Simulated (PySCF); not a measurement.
Computed properties of Mg(H)(NH2) (H3MgN), SMILES [NH2][MgH]

H3MgN, SMILES [NH2][MgH]. Geometry optimised at B3LYP-D3(BJ)/def2-TZVP. The values are those of a single conformer. All values are computed for the isolated molecule unless a solvent is named; none is compared with measurement here.

**Structure.** The optimised structure has C2v symmetry. All 9 harmonic modes at B3LYP-D3(BJ)/def2-TZVP (PySCF) are real, so it is a minimum.

**Vibrations.** The strongest infrared lines (harmonic, unscaled, degenerate partners summed) lie at 298 cm⁻¹ (336 km/mol, H 72 %, N 21 %), 308 cm⁻¹ (190 km/mol, H 92 %, Mg 8 %), 1646 cm⁻¹ (189 km/mol, H 96 %). The softest mode is at 298 cm⁻¹ and the zero-point energy is 17.9 kcal/mol.

**Electronic structure.** PBE0/def2-TZVPD (PySCF) places the frontier levels at -6.31 and -0.60 eV, a gap of 5.71 eV, and gives a dipole moment of 0.62 D and a mean polarisability of 40.4 bohr³.

**Excitations.** TDA-ωB97X/def2-TZVPD (PySCF) has S1 at 4.77 eV (260 nm, f = 0.085, bright); the most intense of the 10 singlets computed lies at 7.16 eV (f = 0.52). T1 (TDA) is at 4.58 eV, a little under S1. No vertical singlet excitation falls in the visible range (under 3.1 eV).

**NMR.** GIAO shifts at HF/pcSseg-2 (PySCF) (non-relativistic, atoms alike by connectivity averaged): ¹H from -0.5 to 4.8 ppm against TMS.
